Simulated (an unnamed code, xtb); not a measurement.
## Group exchange: H2O + CH2ClI → HOI + CH3Cl

Species: H2O (water) `O`, singlet; CH2ClI (chloroiodomethane) `ClCI`, singlet; HOI (hypoiodous acid) `OI`, singlet; CH3Cl (chloromethane) `CCl`, singlet. The partners trade H for I: O–H and C–I bonds give way to O–I and C–H.

Shapes, held fixed at every level: PBE0-D4/def2-TZVP. Programs: unnamed code, xtb 6.7.1. The zero-point and thermal change to 298 K, harmonic and unscaled (PBE0-D4/def2-TZVP), is 0.0 kJ/mol.

**Question.** Estimate ΔH(298 K) of this reaction.

**Answer.** The highest level, CCSD(T)/def2-TZVPP, gives ΔH(298 K) = +93.7 kJ/mol; the levels span +38.2 to +107.1. The column of differences is taken from that level and isn't an error. No measured value is set beside it here. For atoms past krypton def2 sets carry core potentials with scalar relativity. Correlated rows may include outer-core shells of I, which these sets cover unevenly. Core time is wall time times threads, on shared x86 and Arm servers, and rough.

| level | kind | ΔH(298 K) (kJ/mol) | less CCSD(T)/def2-TZVPP | core time (sum over the molecules) |
| --- | --- | --- | --- | --- |
| GFN0-xTB | semi-empirical | +38.2 | -55.5 | – |
| PBE-D4/def2-TZVPP | GGA | +83.5 | -10.2 | 9.7 s |
| r2SCAN-D4/def2-TZVPP | meta-GGA | +86.6 | -7.1 | 21 s |
| BHLYP-D4/def2-TZVPP | global hybrid | +88.8 | -4.9 | 12 s |
| PBE0-D4/def2-TZVPP | global hybrid | +91.3 | -2.4 | 9.8 s |
| MP2/def2-TZVPP | perturbation theory | +107.1 | +13.4 | – |
| CCSD/def2-SVP | coupled cluster or CI | +92.7 | -1.0 | – |
| CCSD(T)/def2-TZVPP | coupled cluster or CI | +93.7 | 0.0 | 46 s |

Timing: 47 timed runs behind this, on 1 to 4 threads of various AMD EPYC, Arm Neoverse and Intel Xeon processors (where recorded). Of these: PBE0-D4/def2-TZVP vibrational analysis in the unnamed code (4 runs, 3 to 5 atoms), 0.8 to 19 s each on 2 to 4 threads. Each time covers all that its run computed. Some hosts were shared, and the unnamed code was a development build.
